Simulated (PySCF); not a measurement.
**Unknowns**

How the numbers were obtained: shieldings: GIAO PBE0/pcSseg-1, geometry from GFN2-xTB, spin–spin couplings from B3LYP/pcJ-1 (spin–dipole term left out of most H,H and C,H couplings), in PySCF 2.14.0 with density-fitted response routines (rapidly exchanging positions averaged, relativity neglected, gas phase, one computed conformer).

References, each an isolated molecule treated in the same way: 1H (σref 31.72), 13C (σref 186.93) vs TMS. Multiplet labels drop J under 1 Hz and among equivalent protons, and merge close values. Unscaled 3J(H,H) run several per cent high. Splittings of carbon signals by F and P are missing where no couplings were computed. Where no couplings were computed, multiplicities follow the n + 1 count of equivalent neighbours, and m marks all less simple cases (inequivalent or close neighbours, rings, F or P nearby). Acid and N–H amide carbonyl carbons lie up to 10 ppm further downfield in solution (hydrogen bonding). Shifts are as computed. Against solution values, carbons near 30 ppm lie about +3 ppm off and those near 130 ppm about +5 ppm (rms about the fit 2.1 ppm; single classes can miss by 10 ppm). Of 1328 compounds with measured shifts, 309 miss one by over three times the rms of a fit or turn the order of signals round; such compounds aren't used in these exercises. Signals without a measured value on file couldn't be tested in this way; 1H shifts scatter by 0.2 ppm about their fit, and single ones miss by 0.5 ppm. Groups on amide-type nitrogens are kept apart (slow C–N rotation). OH and NH positions are gas-phase values without hydrogen bonding to other molecules.

(1) C6H7FN2. 1H NMR (400 MHz, computed): δ 7.36 (m, 1H), 7.28 (m, 1H), 6.23 (m, 1H), 5.63 (m, 1H), 5.44 (m, 1H), 4.78 (d, 2H). 13C{1H} NMR (computed): δ 161.7 (C), 145.7 (CH), 129.3 (CH), 123.1 (CH2), 118.7 (CH), 60.9 (CH2). What is it?

(2) C3H4N2O. 1H NMR (400 MHz, computed): δ 8.32 (s, 1H), 2.79 (s, 3H). 13C{1H} NMR (computed): δ 183.8, 162.7, 14.6. Identify the compound.

(3) C3H4N2O. 1H NMR (300 MHz, computed): δ 5.99 (br, 1H), 4.79 (br, 1H), 3.07 (s, 2H). 13C{1H} NMR (computed): δ 163.0, 121.7, 24.9. What is it?

(4) CH9NSi2. 1H NMR (500 MHz, computed): δ 5.04 (q, 2H), 3.41 (t, 3H), 2.76 (s, 3H), -0.37 (br s, 1H). 13C{1H} NMR (computed): δ 34.2 (CH3). What is it?

## Answers

(1) SMILES C=CCn1cc(F)cn1. Rings plus π bonds: 4 (1 ring in the answer). 6 carbon signals for 6 carbons: no two carbons are equivalent. Carbon types of the structure: 1 × C, 3 × CH, 2 × CH2, which accounts for all hydrogens. δC 161.7: aromatic carbon bearing fluorine; an ipso carbon deshielded by its heteroatom. δC 145.7: alkene CH; an sp2 carbon of a C=C bond. δC 123.1: terminal =CH2 carbon; as expected for a trigonal carbon in a double bond. δC 60.9: allylic sp3 CH2 bonded to N; the inductive effect lowers its shielding.

The data come from this structure; uniqueness wasn't tested.

(2) `N1=C(C)ON=C1`. The formula gives 3 degrees of unsaturation (1 ring in the answer). 3 carbon signals for 3 carbons: no two carbons are equivalent. Carbon types of the structure: 1 × C, 1 × CH, 1 × CH3, which accounts for all hydrogens. δC 183.8: substituted aromatic carbon next to the ring oxygen. δC 162.7: aromatic CH between two ring heteroatoms. δC 14.6: methyl carbon on an aromatic ring; aliphatic region, no heteroatom directly attached. δH 2.79: hydrogen on a methyl carbon on an aromatic ring; benzylic-type position, deshielded by the ring.

This is the structure that produced the data.

(3) SMILES NC(CC#N)=O. The formula gives 3 degrees of unsaturation (no ring in the answer). 3 carbon signals for 3 carbons: no two carbons are equivalent. Carbon types of the structure: 2 × C, 1 × CH2, leaving 2 H on heteroatoms. δC 163.0: amide carbonyl carbon; lone-pair donation from the attached heteroatom keeps it upfield of a ketone carbonyl. δC 121.7: nitrile carbon; typical of a nitrile. δH 5.99, 4.79: hydrogen on an amide-type nitrogen; exchangeable; this is the value without hydrogen bonding to other molecules. δH 3.07: hydrogen on an sp3 CH2 α to a carbonyl; α to C=O.

This is the structure that produced the data.

(4) SMILES CN[SiH2][SiH3]. The formula gives 0 degrees of unsaturation. Carbon types of the structure: 1 × CH3, leaving 6 H on heteroatoms. δC 34.2: methyl carbon bonded to N; pulled downfield by the heteroatom. δH 5.04: hydrogen on a silicon bonded to N, Si. δH 2.76: hydrogen on a methyl carbon bonded to N; its carbon carries N, which withdraws density. δH -0.37: hydrogen on a nitrogen bonded to C, Si; exchangeable; this is the value without hydrogen bonding to other molecules.

Wall time of the runs: PBE0/pcSseg-1 NMR shielding (4 runs, 10 to 16 atoms), 6.9 to 25 s each; B3LYP/pcJ-1 indirect spin-spin coupling (2 runs, 10 atoms), 16 to 23 s each. They ran on one thread of Arm Neoverse V1 or Arm Neoverse V2 (where recorded). Each time covers all that its run computed. Some hosts were shared with other jobs, which can slow a run.
